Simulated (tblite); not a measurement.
Compound: C7H11N (charge +1 and doublet state).
Atom-mapped SMILES: `[CH3:1][C:2]#[C:3][C@H:4]1[CH2:5][CH2:6][N+:7]1[CH3:8]` (hydrogens: H9, H10, H11 on C1; H12 on C4; H13, H14 on C5; H15, H16 on C6; H17, H18, H19 on C8)

Structure used (GFN2-xTB), in Å, numbered top down from 1:
```xyz
19
C7H11N angstrom
C      3.499    0.457    0.145
C      2.146    0.200   -0.237
C      1.006   -0.064   -0.533
C     -0.349   -0.394   -0.884
C     -0.997   -1.733   -0.446
C     -2.122   -0.888    0.159
N     -1.407    0.295   -0.205
C     -1.458    1.594    0.331
H      4.174   -0.187   -0.418
H      3.744    1.500   -0.063
H      3.636    0.277    1.211
H     -0.433   -0.252   -1.975
H     -0.399   -2.265    0.289
H     -1.274   -2.406   -1.251
H     -2.280   -0.992    1.238
H     -3.100   -0.970   -0.327
H     -0.906    1.667    1.280
H     -0.998    2.300   -0.363
H     -2.494    1.872    0.528
```

All values are computed: GFN2-xTB (tblite) harmonic vibrations without scaling, gas phase. This tight-binding method is rough: wavenumbers can miss measured ones by several per cent, in bad cases by 10 to 20. Open shells enter through the occupations alone, without spin polarisation, and single modes of such species can be off by tens of per cent. The optimisation stopped once no atom felt more than 0.01 eV/Å.

Lowest wavenumbers of the output (negative numbers stand for imaginary wavenumbers):
```
mode    cm-1
  1     -25.2
  2      69.5
  3      77.4
  4      91.4
  5     132.2
  6     214.2
  7     269.3
  8     298.2
```

Is this structure a minimum?

Not by this Hessian. 1 mode is imaginary beyond 20i (25i cm⁻¹), so at this level the point lies at or near a first-order saddle. The curvature is small, so loose convergence or finite differences may be the whole cause.

Which atoms move in the imaginary mode?

25i: H10 (hydrogen on carbon) 34 %, H11 (hydrogen on carbon) 32 %, H9 (hydrogen on carbon) 31 %. These are shares of the mass-weighted motion.

What is the remedy?

Step along that mode in both directions, optimise again with tighter thresholds and repeat the frequencies. The zero-point energy of this point (99.1 kcal/mol) counts the 50 real modes alone, and thermal corrections from it aren't those of a minimum.

Time: 0.67 s of wall time. Hardware: one thread, Arm Neoverse V1 (aarch64), shared host. The figure is for the frequency step alone.
